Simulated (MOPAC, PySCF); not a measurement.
H3InO2S, SMILES `[In]([OH])([OH])[SH]`, neutral singlet in the gas phase.

Cartesian coordinates (Å):
SMILES: [OH][In]([SH])[OH]
```xyz
7

O      0.0759     1.7368     0.0172
In     0.1997    -0.2400     0.0457
O      2.0167    -0.9002     0.4245
S     -1.5839    -1.7450    -0.3233
H     -0.8057     2.0688    -0.1668
H      2.6309    -0.1720     0.5520
H     -2.4730    -0.7547    -0.5104
```
Charge 0, spin multiplicity 1.

All levels are single points at this geometry (PBE0-D3(BJ)/def2-TZVP); Pople sets use spherical d functions. Orbital energies aren't observables, and empty levels follow the basis.

B3LYP/6-311+G** (LANL2DZ on In) in PySCF gives gap (eV) = 5.54.

Estimate the gap (eV) from each of these levels: PBE-D3(BJ)/def2-TZVP in PySCF; PBE0-D3(BJ)/def2-TZVP in PySCF; B3LYP/6-31G* (LANL2DZ on In) in PySCF; PM3 in MOPAC; PM7 in MOPAC.


```json
[
 {"level": "PBE-D3(BJ)/def2-TZVP in PySCF", "gap (eV)": "3.89"},
 {"level": "PBE0-D3(BJ)/def2-TZVP in PySCF", "gap (eV)": "6.06"},
 {"level": "B3LYP/6-31G* (LANL2DZ on In) in PySCF", "gap (eV)": "5.84"},
 {"level": "PM3 in MOPAC", "gap (eV)": "7.92"},
 {"level": "PM7 in MOPAC", "gap (eV)": "8.59"}
]
```
